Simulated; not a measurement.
The gradient vanishes at this geometry of WH6 (point group Oh).

```xyz
7

W      0.0000     0.0000     0.0000
H      0.0000     0.0000     1.7899
H      0.0000     0.0000    -1.7899
H      1.7899     0.0000     0.0000
H      0.0000     1.7899     0.0000
H     -1.7899     0.0000     0.0000
H      0.0000    -1.7899     0.0000
```
Charge 0, spin multiplicity 1.

### Question
Is this stationary point a minimum or a saddle point for Hartree-Fock/def2-TZVP with def2 ECPs, restricted? Give the evidence from the Hessian.

### Answer
Saddle of order 6, 1600i, 1600i, 1600i, 1353i cm⁻¹. Vibrational wavenumbers (cm⁻¹): 1600i, 1600i, 1600i, 1353i, 1353i, 1353i (the lowest ones). The lowest imaginary mode moves mainly H2, H3, H4, H6. Stepping along it and relaxing lowers the energy by 289.3 kJ/mol: the bonds are kept, in a shape that is six-coordinate with largest angles of 180° and 121° (that point against this one: H–W 1.69/1.78 against 1.79 Å; sorted bond angles differing by up to 59°), and the point group is then D2d (saddle of order 2, 480i, 480i cm⁻¹). Further pushes lead 116.1 kJ/mol lower still, to a minimum (same bonds, six-coordinate with largest angles of 122° and 122°; C5v). Another start of this set ends 1.42 kJ/mol lower than the final point (six-coordinate with largest angles of 122° and 122°; that end against this one: H–W 1.66/1.72 against 1.68/1.74 Å; sorted bond angles differing by up to 43°; C3v). Spin–orbit coupling is left out, which matters for heavy atoms.
